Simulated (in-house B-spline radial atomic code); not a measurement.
Binding energies in Ts

NIST's tabulated ground configuration is [Rn] 5f14 6d10 7s2 7p5; each binding energy is the energy of the ion with one electron taken from that subshell, relaxed, less that of the parent. All numbers are computed (Dirac-Kohn-Sham PBE0, spherical fractional occupations; Fermi nucleus of rms radius 6.1289 fm) with a B-spline radial code for spherical atoms, not measured. Energies include first-order Breit, QED and recoil terms.

Caution: exact exchange at fractional occupations of open shells leaves self-interaction of up to several eV.

| subshell | X-ray name | binding energy (eV) | -ε (eV) | relaxation (eV) |
| --- | --- | --- | --- | --- |
| 3s | M1 | 12234.6 | 12240.7 | -57.7 |
| 3p1/2 | M2 | 11734.6 | 11738.2 | -65.5 |
| 3p3/2 | M3 | 8338.4 | 8314.2 | -52.7 |
| 3d3/2 | M4 | 7529.9 | 7485.9 | -65.4 |
| 3d5/2 | M5 | 6985.8 | 6937.9 | -62.6 |
| 4s | N1 | 3606.2 | 3600.5 | -23.2 |
| 4p1/2 | N2 | 3348.9 | 3343.4 | -23.9 |
| 4p3/2 | N3 | 2366.3 | 2351.2 | -21.7 |
| 4d3/2 | N4 | 1961.4 | 1942.9 | -22.6 |
| 4d5/2 | N5 | 1811.2 | 1791.1 | -22.5 |
| 4f5/2 | N6 | 1282.4 | 1257.6 | -25.1 |
| 4f7/2 | N7 | 1238 | 1212.4 | -25.1 |
| 5s | O1 | 997.1 | 990.6 | -11.4 |
| 5p1/2 | O2 | 877.2 | 870.9 | -11.3 |
| 5p3/2 | O3 | 587.6 | 578.1 | -10.9 |
| 5d3/2 | O4 | 410.9 | 401.0 | -10.5 |
| 5d5/2 | O5 | 371.2 | 360.8 | -10.6 |
| 6s | P1 | 215.2 | 209.7 | -6.6 |
| 6p1/2 | P2 | 168.2 | 162.9 | -6.3 |
| 5f5/2 | - | 157.8 | 147.7 | -9.6 |
| 5f7/2 | - | 148.7 | 138.5 | -9.7 |
| 6p3/2 | P3 | 99.65 | 93.69 | -6.12 |
| 6d3/2 | - | 41.89 | 36.49 | -5.37 |
| 6d5/2 | - | 35.6 | 30.16 | -5.35 |
| 7s | - | 29.88 | 26.09 | -3.95 |
| 7p | - | 11.49 | 8.13 | -3.40 |

Relaxation = -ε minus the binding energy without Breit, QED and recoil terms. With a density functional, K lines can miss by some tenths of a per cent, more in light atoms.

Emission lines follow as differences of binding energies, with λ = 12398.42 eV·Å / E:

| line | holes | energy (eV) | wavelength (Å) |
| --- | --- | --- | --- |
| M5-N7 | 3d5/2 → 4f7/2 | 5747.8 | 2.1571 |
| M4-N6 | 3d3/2 → 4f5/2 | 6247.5 | 1.9845 |

Task: What does it cost to remove both a 5p3/2 and a 5d3/2 electron?

Result: 1023.8 eV, which is 25.31 eV more than the two single binding energies together.

Task: What does it cost to remove both a 3s and a 5p3/2 electron?

Result: 12854 eV, which is 31.61 eV more than the two single binding energies together.

Task: What does it cost to remove both a 3p1/2 and a 3d5/2 electron?

Result: 18866 eV, which is 145.9 eV more than the two single binding energies together.

Cost: 32 timed runs behind this took 1.9 to 3.2 s of wall time each (median 2.1 s), on one thread (processor not recorded).
